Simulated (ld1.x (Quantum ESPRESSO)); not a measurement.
**niobium: ultrasoft pseudisation with PBEsol, fully relativistic reference atom.**

| Item | Value |
| --- | --- |
| Element | Nb (Z = 41) |
| Generator | ld1.x (Quantum ESPRESSO) 7.5 |
| Type | ultrasoft |
| Functional | PBEsol |
| Relativity | fully relativistic |
| Frozen core | [Ar] 3d10 |
| Valence charge | 13 |
| Reference configuration | 4s2 4p6 4d3 5s0 5p0 (charge +2) |
| Partial waves | 4s (bound): rcut 1.50, rcutus 1.80 bohr; 5s (bound, empty): rcut 1.50, rcutus 1.80 bohr; 4p (bound): rcut 1.65, rcutus 1.85 bohr; 5p (bound, empty): rcut 1.65, rcutus 1.85 bohr; 4d (bound): rcut 2.35, rcutus 2.55 bohr; 4d channel at -0.7 Ry: rcut 2.35, rcutus 2.55 bohr; 4f channel at 0.05 Ry: rcut 2.05, rcutus 2.50 bohr; 4f channel at 0.5 Ry: rcut 2.05, rcutus 2.50 bohr |
| Local potential | all-electron potential smoothed inside 1.40 bohr (lloc = -2) |
| Core correction | a·sin(br)/r model core, default radius (core density twice the valence density) |
| Augmentation charge | built from norm-conserving waves at rcut, not smoothed further |

Open shells are filled in proportion to 2j + 1 (rel_dist='average').

All-electron outer shells of the reference configuration (PBEsol, scalar-relativistic, ld1.x):

```
shell  level (eV)  outermost node (bohr)  outermost maximum (bohr)
   3d     -213.97                      –                      0.33
   4s      -75.83                   0.53                      1.02
   4p      -51.83                   0.54                      1.12
   4d      -19.08                   0.55                      1.45
   5s      -16.81                   1.38                      2.72
   5p      -12.06                   1.57                      3.28
```

Calculated quality:

* Configuration tests: test run stopped at test 3 of 7 (negative rho)
* Lowest eigenvalue of the overlap operator: -0.81 (d3/2 channel); it is negative, so in a basis up to 400 Ry S is not positive definite and the file is unfit for use

A Bessel basis up to 400 Ry misses an occupied level by 1.46 Ry, so cutoffs and ghosts were not judged. Its overlap operator is not positive definite in a basis up to 400 Ry (lowest eigenvalue d3/2 -0.81, d5/2 -0.55), so the file is unfit for use: the generalised eigenproblem breaks down once the basis is large enough, and its test numbers describe a broken file.

Generation and tests took about 2.6 s on one core of a shared server CPU.
